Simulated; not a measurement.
Results of a calculation; reference values are marked as such.
Species: Rn. Configuration: [Rn]. Code: a radial shooting solver on a logarithmic mesh with Libxc functionals. Model: scalar-relativistic Kohn-Sham, PBE, spin-polarised, spherical densities, finite nucleus; Fermi nuclear charge, rms radius 5.6915 fm.

Normalised radial functions P(r) = r R(r), r in bohr:

```
   r/bohr * 5d, o 6s, + 6p (the largest magnitude, 1.08, reaches the edge; | marks zero, & curves that meet)
 0.002288                             & o
 0.003581                             & o
 0.005649                             &  o
 0.008913                             *+o
  0.01406                             *o+
  0.02219                            o|* +
  0.03501                         o   |  &
  0.05523                          o  |+     *
  0.08645                           + |  o      *
   0.1364                         +   |    o*
   0.2152                     *   o   | +
   0.3395               *        o    |    +
   0.5357                        +    |      *  o
   0.8452                      +      |  o                       *
    1.333          o                  |         +         *
    2.087          o                  |     *           +
    3.293                       o     |*          +
    5.195                            o*  +
    8.197                             &
```

5d: eigenvalue -46.277 eV, 2 radial nodes at r = 0.171, 0.480 bohr, <r> = 1.08 bohr, 90 % of the charge inside 1.59 bohr. 6s: eigenvalue -21.845 eV, 5 radial nodes at r = 0.0173, 0.0702, 0.181, 0.402, 0.905 bohr, <r> = 1.86 bohr, 90 % of the charge inside 2.69 bohr. 6p: eigenvalue -7.717 eV, 4 radial nodes at r = 0.0650, 0.186, 0.436, 1.04 bohr, <r> = 2.48 bohr, 90 % of the charge inside 3.70 bohr.

Cost: the run behind this needed 2.9 s of wall time on one thread (processor not recorded).
